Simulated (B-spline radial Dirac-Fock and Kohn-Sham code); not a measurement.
These are calculated numbers from a radial atomic solver; the model is Dirac-Fock orbitals of the configuration average with a finite nucleus.

**Question.** This computed X-ray form factor belongs to an atom or ion in its tabulated ground configuration. Which?

| sin θ/λ (Å⁻¹) | f₀ |
| --- | --- |
| 0.1 | 5.941 |
| 0.12 | 5.915 |
| 0.15 | 5.868 |
| 0.19 | 5.791 |
| 0.39 | 5.190 |
| 0.61 | 4.297 |
| 0.78 | 3.599 |
| 1.56 | 1.740 |
| 3.95 | 0.741 |

**Answer.** S¹⁰⁺, with 6 electrons in [He] 2s2 2p2. f₀ tends to the number of electrons as s goes to zero, which the first rows give only roughly, and the rate of fall reflects the nuclear charge, 16.

**Question.** This computed X-ray form factor belongs to an atom or ion in its tabulated ground configuration. Which?

```
sin θ/λ (Å⁻¹)     f₀
         0.05  5.000
         0.15  4.998
         0.25  4.995
          0.4  4.987
          0.9  4.936
            1  4.921
          1.1  4.905
          1.6  4.802
            4  3.955
```

**Answer.** U⁸⁷⁺, with 5 electrons in [He] 2s2 2p1. f₀ tends to the number of electrons as s goes to zero, which the first rows give only roughly, and the rate of fall reflects the nuclear charge, 92.

**Question.** This computed X-ray form factor belongs to an atom or ion in its tabulated ground configuration. Which?

```csv
sin θ/λ (Å⁻¹),f₀
0.1,77.232
0.12,76.899
0.15,76.293
0.18,75.565
0.21,74.722
0.32,70.785
2.74,15.324
3.34,12.882
4.06,10.765
```

**Answer.** Rf²⁶⁺, with 78 electrons in [Xe] 4f14 5d10. f₀ tends to the number of electrons as s goes to zero, which the first rows give only roughly, and the rate of fall reflects the nuclear charge, 104.
